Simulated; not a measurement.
Effect of the nuclear size on the thorium ion Th+, [Rn] 6d1 7s2. All-electron calculation, Dirac Kohn-Sham, LDA (Slater exchange, Perdew-Wang correlation), spin-unpolarised, spherical densities, finite nucleus; open shells fill j = l - 1/2 first; Fermi nuclear charge, rms radius 5.7848 fm. Program: a radial shooting solver on a logarithmic mesh with Libxc functionals. The rms radius is varied about that value; shifts are against it.

rms radius (fm)  total energy shift (eV)  density at nucleus (e/bohr^3)  1s1/2 shift (meV)  2s1/2 shift (meV)  6s1/2 shift (meV)  6p1/2 shift (meV)  7s1/2 shift (meV)  6d3/2 shift (meV)  7p1/2 (empty) shift (meV)
4.8939                             -86.2                      5.682e+06             -33600              -5540              -15.1               1.59              -1.77               1.63                      0.670
5.3509                             -42.8                      5.417e+06             -16700              -2750              -7.50              0.787             -0.877              0.809                      0.332
5.7848                                 0                      5.194e+06              0.000              0.000              0.000              0.000              0.000              0.000                      0.000
6.2592                              48.6                      4.979e+06              18900               3120               8.50             -0.890              0.994             -0.918                     -0.377
6.6352                              88.3                      4.824e+06              34400               5670               15.4              -1.62               1.81              -1.67                     -0.685

Slopes of the eigenvalues against <r^2> in GHz/fm^2, as finite differences over the two radii next to the reference (eigenvalue slopes, not the field-shift constants of lines): 1s1/2 817000, 2s1/2 135000, 6s1/2 367, 6p1/2 -38.4, 7s1/2 42.9, 6d3/2 -39.6, 7p1/2 (empty) -16.3.

Timing: 5 timed runs behind this took 0.2 to 0.23 s of wall time each (median 0.2 s), on one thread (processor not recorded).
